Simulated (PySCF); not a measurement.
**Structure from NMR data**

The spectra below were simulated for a compound C6H6O2.

1H NMR (500 MHz, computed): δ 8.03 (d, J = 1.6 Hz, 1H), 7.24 (dd, J = 2.4, 1.6 Hz, 1H), 6.58 (d, J = 2.4 Hz, 1H), 2.37 (s, 3H).

13C{1H} NMR (computed): δ 194.5 (C), 152.6 (CH), 147.6 (CH), 132.6 (C), 115.6 (CH), 30.1 (CH3).

Calculated, not measured (PySCF 2.14.0 with density-fitted response routines): geometry from PBE0-D3(BJ)/def2-SVP, shieldings: GIAO B3LYP/pcSseg-1, J couplings at B3LYP/pcJ-1 (without the spin–dipole term). No relativistic terms, one averaged value for each set of equivalent atoms, no solvent model, one computed conformer.

Referencing at the same level of theory: 1H (σ = 31.38 ppm) and 13C (σ = 179.24 ppm) vs TMS.

**Question.** Propose a structure and justify it.

**Answer.** 
1. The formula gives 4 degrees of unsaturation (1 ring in the answer).
2. 6 carbon signals for 6 carbons: no two carbons are equivalent.
3. Carbon types of the structure: 2 × C, 3 × CH, 1 × CH3, which accounts for all hydrogens.
4. δC 194.5: ketone carbonyl carbon; the double bond to the heteroatom, with no lone-pair donor beside it, deshields it most.
5. δC 152.6, 147.6: aromatic CH next to the ring oxygen.
6. δC 132.6: substituted aromatic carbon.
7. δC 115.6: aromatic CH.
8. δC 30.1: methyl carbon α to a carbonyl; the adjacent C=O deshields it moderately.
9. δH 8.03, 7.24: hydrogen on an aromatic CH next to the ring oxygen.
10. δH 6.58: hydrogen on an aromatic CH; it sits in the deshielding region of the aromatic ring current.

Structure: SMILES CC(=O)C1=COC=C1.

The shifts were computed for this structure.

Splittings below 1 Hz are ignored in the labels, and close J values are merged. Unscaled 3J(H,H) at this level run about 10 % above measured values. Shifts are as computed. Against solution values, carbons near 30 ppm lie about +2 ppm off and those near 130 ppm about +6 ppm. Of 1211 compounds with measured shifts, 218 miss one by over three times the rms of a fit or turn the order of signals round; such compounds aren't used in these exercises.

Wall-clock times with 14 atoms in the input: B3LYP/pcSseg-1 NMR shielding, 18 s; B3LYP/pcJ-1 indirect spin-spin coupling, 52 s. They ran on one thread (processor not recorded). This isn't a like-for-like benchmark.
